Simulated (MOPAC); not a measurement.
MOPAC input (PM3):

```
PM3 1SCF CHARGE=-1 GEO-OK AUX(PRECISION=9) THREADS=1
H2F3

F     0.09702300 1   -0.21372000 1   -0.65924500 1
F     1.90222700 1   -0.51284700 1    0.82747100 1
H     1.11829000 1   -0.37846200 1    0.19861200 1
F    -2.00182400 1    0.73223600 1   -0.15074000 1
H    -1.09512800 1    0.32744300 1   -0.35598800 1
```

From the output:

```
                                                       MOPAC v23.2.5 Linux

          FINAL HEAT OF FORMATION =       -212.69085 KCAL/MOL =    -889.89851 KJ/MOL

          COSMO AREA              =         86.19 SQUARE ANGSTROMS
          COSMO VOLUME            =         61.08 CUBIC ANGSTROMS

          IONIZATION POTENTIAL    =          6.648624 EV
          HOMO LUMO ENERGIES (EV) =         -6.649 10.023
          NO. OF FILLED LEVELS    =         12
          MOLECULAR WEIGHT        =         59.0110         POINT GROUP:  C2v

          MOLECULAR DIMENSIONS (Angstroms)

            Atom       Atom       Distance
            F     4    F     2     4.21293
            F     2    F     1     1.05895
            F     4    H     3     0.00000

          SCF CALCULATIONS        =          1

   ATOM   CHEMICAL          X               Y               Z
  NUMBER   SYMBOL      (ANGSTROMS)     (ANGSTROMS)     (ANGSTROMS)

     1       F          0.09702300  *  -0.21372000  *  -0.65924500  *
     2       F          1.90222700  *  -0.51284700  *   0.82747100  *
     3       H          1.11829000  *  -0.37846200  *   0.19861200  *
     4       F         -2.00182400  *   0.73223600  *  -0.15074000  *
     5       H         -1.09512800  *   0.32744300  *  -0.35598800  *

                             CARTESIAN COORDINATES

   1    F        0.097023000    -0.213720000    -0.659245000
   2    F        1.902227000    -0.512847000     0.827471000
   3    H        1.118290000    -0.378462000     0.198612000
   4    F       -2.001824000     0.732236000    -0.150740000
   5    H       -1.095128000     0.327443000    -0.355988000

           Empirical Formula: H2 F3  =     5 atoms

      MOLECULAR POINT GROUP   :   C2v

                  EIGENVALUES
 -18.12706 -16.74148 -11.39944 -10.95749  -9.69347  -9.34069  -9.33649  -9.33566
  -9.33494  -7.64879  -7.27611  -6.64862  10.02296  10.68083

              NET ATOMIC CHARGES AND DIPOLE CONTRIBUTIONS

  ATOM NO.   TYPE          CHARGE      No. of ELECS.   s-Pop       p-Pop
    1          F          -0.603942        7.6039     1.86244     5.74150
    2          F          -0.421113        7.4211     1.75705     5.66406
    3          H           0.223083        0.7769     0.77692
    4          F          -0.421113        7.4211     1.75705     5.66406
    5          H           0.223084        0.7769     0.77692
 DIPOLE           X         Y         Z       TOTAL
 POINT-CHG.    -0.057     0.126     0.389     0.413
 HYBRID         0.036    -0.078    -0.242     0.257
 SUM           -0.022     0.048     0.147     0.156

          ATOMIC ORBITAL ELECTRON POPULATIONS

     Atom    s        px        py        pz
    1  F   1.86244   1.82480   1.97709   1.93961
    2  F   1.75705   1.79902   1.99408   1.87096
    3  H   0.77692
    4  F   1.75705   1.73127   1.94648   1.98631
    5  H   0.77692

 **********************
 *                    *
 * JOB ENDED NORMALLY *
 *                    *
 **********************

 == MOPAC DONE ==
```

The dipole moment of an ion depends on the origin.

The geometry given is a B3LYP-D3(BJ)/def2-TZVP minimum.
